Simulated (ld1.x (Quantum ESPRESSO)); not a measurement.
**How hard is this actinium TM potential?**

ld1.x (Quantum ESPRESSO) 7.5 input, shortened:

```
&input
   title='Ac', zed=89., rel=2, dft='BP', iswitch=3,
   config='[Rn] 5f-2 6d1 7s2 7p0', rel_dist='average'
 /
 &inputp
   pseudotype=2, tm=.true., lloc=2,
   nlcc=.true., new_core_ps=.true., rcore=1.40
 /
4
6S  1  0   2.00   0.00  2.40  2.40  0.0
6P  2  1   6.00   0.00  3.05  3.05  0.0
5F  4  3  -2.00   0.10  2.65  2.65  0.0
6D  3  2   1.00   0.00  3.20  3.20  0.0
 &test
   configts(1)='6s2 6p6 6d1 7s2 7p0'
 /
```

Open shells are filled in proportion to 2j + 1 (rel_dist='average').

Occupied shells without a wave of their own: 7s. They enter only through the test configuration that unscreens the potential, and ld1.x also counts them in the model core charge.

The pseudo-atom Hamiltonian at the reference potential is diagonalised in spherical Bessel functions j_l(qr) that vanish at 20 bohr, with q² up to the cutoff. All-electron valence levels (Ry): 6s -2.9739, 7s -0.2997, 6p1/2 -1.8504, 7p1/2 -0.1219, 6p3/2 -1.3571, 7p3/2 -0.0837, 6d3/2 -0.1908, 6d5/2 -0.1631.

Problem. How do the lowest levels (Ry) of each channel move with the cutoff, and are there ghosts?

Solution.

```csv
cutoff (Ry),s #1,s #2,s #3,p1/2 #1,p1/2 #2,p1/2 #3,p3/2 #1,p3/2 #2,f5/2 #1,f7/2 #1,f7/2 #2,d3/2 #1,d3/2 #2,d5/2 #1,Σ f·Δε (mRy)
8,-2.9123,-0.3526,-0.0115,-1.8416,-0.1227,0.0367,-1.3546,-0.0867,0.0854,0.0854,0.1834,-0.1727,0.0445,-0.1727,152.9
10,-2.9436,-0.3526,-0.0115,-1.8493,-0.1244,0.0363,-1.3547,-0.0869,0.0854,0.0853,0.1830,-0.1732,0.0444,-0.1732,73.7
15,-2.9677,-0.3532,-0.0115,-1.8501,-0.1246,0.0362,-1.3569,-0.0870,0.0852,0.0852,0.1808,-0.1732,0.0444,-0.1732,14.2
18,-2.9683,-0.3533,-0.0115,-1.8503,-0.1247,0.0362,-1.3570,-0.0870,0.0851,0.0850,0.1785,-0.1732,0.0444,-0.1732,11.9
25,-2.9713,-0.3533,-0.0115,-1.8504,-0.1247,0.0362,-1.3571,-0.0870,0.0824,0.0825,0.1386,-0.1732,0.0444,-0.1732,5.3
30,-2.9733,-0.3533,-0.0115,-1.8504,-0.1247,0.0362,-1.3571,-0.0870,0.0457,0.0592,0.0938,-0.1732,0.0444,-0.1732,1.2
40,-2.9738,-0.3533,-0.0115,-1.8504,-0.1247,0.0362,-1.3571,-0.0870,-0.0083,0.0189,0.0891,-0.1732,0.0444,-0.1732,0.4
45,-2.9738,-0.3533,-0.0115,-1.8504,-0.1247,0.0362,-1.3571,-0.0870,-0.0137,0.0151,0.0890,-0.1732,0.0444,-0.1732,0.2
400,-2.9739,-0.3533,-0.0115,-1.8504,-0.1247,0.0362,-1.3571,-0.0870,-0.0147,0.0144,0.0889,-0.1732,0.0444,-0.1732,0.0
```

Result: no extra level below or beside the all-electron valence levels (s, p1/2, p3/2, f5/2, f7/2, d3/2, d5/2 tested); 10 mRy is reached at 21 Ry and 1 mRy at 35 Ry.

The potential misses its own reference levels by up to 0.7 eV. ld1.x takes every shell without a wave as core, so the model core holds the 7s electrons as well and exchange and correlation see them twice. This cancels in the reference configuration, but the file is broken for other ones, and its errors say nothing about a proper core correction. Its largest configuration-test error is -4416 meV.

The run behind this took 3.7 s on one thread (processor not recorded).
